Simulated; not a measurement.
Correlation energies from several functionals, in hartree. Species: Te42+ [Ne]; Tc+ [Kr] 4d5 5s1; Se4+ [Ar] 3d10 4s2; Co4+ [Ar] 3d5; K4+ [Ne] 3s2 3p3. All-electron calculation, non-relativistic Kohn-Sham, LDA (Slater exchange, Perdew-Wang correlation), spin-polarised, spherical densities, point nucleus. Program: a radial shooting solver on a logarithmic mesh with Libxc functionals. Every spin shell is full or empty, so the densities are truly spherical. Functionals are evaluated on that one density, not self-consistently.

| functional | Te42+ | Tc+ | Se4+ | Co4+ | K4+ |
|---|---|---|---|---|---|
| PW92 | -1.3152 | -3.8805 | -2.8616 | -2.0644 | -1.2614 |
| Wigner | -0.55794 | -2.0916 | -1.6154 | -1.1434 | -0.71622 |
| Chachiyo | -1.3081 | -3.8233 | -2.8219 | -2.0251 | -1.2368 |
| PBE | -0.44460 | -2.1161 | -1.4938 | -1.0425 | -0.57239 |
| PBEsol | -0.53385 | -2.4075 | -1.7122 | -1.1999 | -0.67445 |
| LYP | -0.49256 | -2.0319 | -1.5123 | -1.0682 | -0.63306 |
| P86 | -0.79244 | -2.3992 | -1.7029 | -1.1829 | -0.65841 |
| PW91 | -0.54876 | -2.2940 | -1.6296 | -1.1423 | -0.63746 |
| AM05 | -1.1923 | -3.6057 | -2.6418 | -1.8973 | -1.1447 |
| OP (B88) | -0.51441 | -1.9625 | -1.4629 | -1.0375 | -0.60554 |
| TPSS | -0.44863 | -2.1137 | -1.4979 | -1.0468 | -0.57878 |
| SCAN | -0.43594 | -2.1188 | -1.5054 | -1.0332 | -0.57427 |
| r2SCAN | -0.44080 | -2.1356 | -1.5167 | -1.0411 | -0.58006 |
| B95 | -0.71659 | -2.5566 | -1.8309 | -1.2564 | -0.69733 |
| Tao-Mo | -0.40979 | -2.0337 | -1.4299 | -0.98553 | -0.52678 |

Time and hardware: 5 timed runs behind this needed 0.08 to 0.17 s of wall time each (median 0.13 s), on one thread (processor not recorded).
